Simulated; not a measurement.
Neutral copernicium, configuration [Rn] 5f13 6d10 7s2 7p1 (a chosen configuration; the ground configuration is not known). Calculated with a radial shooting solver on a logarithmic mesh with Libxc functionals: scalar-relativistic Kohn-Sham, SCAN, spin-polarised, spherical densities, finite nucleus; open shells are filled with parallel spins first (spin-orbit coupling, left out, can overturn this in heavy ions); meta-GGA in the generalised Kohn-Sham scheme; Fermi nuclear charge, rms radius 6.07 fm (estimated from 0.836 A^(1/3) + 0.57 fm).

Normalised radial functions P(r) = r R(r), r in bohr:

```
   r/bohr * 6p up, o 7p up (the largest magnitude, 1.11, reaches the edge; | marks zero, & curves that meet)
 0.000862                             &
 0.001187                             &
 0.001648                             &
 0.002288                             o*
 0.003176                             o*
 0.004409                             o*
  0.00612                             o *
 0.008428                             |o *
   0.0117                             |o  *
  0.01624                             |o   *
  0.02255                             |o    *
   0.0313                             |o   *
  0.04345                             o*
  0.05983                        *   o|
  0.08306                     *     o |
   0.1153                          * o|
   0.1601                             | o    *
   0.2222                             | o       *
   0.3084                         *  o|
   0.4248              *          o   |
   0.5897                          *  o
   0.8186                             |    o               *
    1.136                             |   o                      *
    1.577                          o  |               *
    2.172                  o          |    *
    3.016               o             |*
    4.186                  o          *
    5.811                      o      *
    8.067                          o  *
     11.2                            o*
```

6p up: eigenvalue -68.423 eV, 4 radial nodes at r = 0.0453, 0.128, 0.287, 0.613 bohr, <r> = 1.15 bohr, 90 % of the charge inside 1.64 bohr. 7p up: eigenvalue -2.603 eV, 5 radial nodes at r = 0.0453, 0.128, 0.285, 0.598, 1.39 bohr, <r> = 3.87 bohr, 90 % of the charge inside 5.94 bohr.

Run time: the run behind this took 0.46 s (wall time) on one thread (processor not recorded).
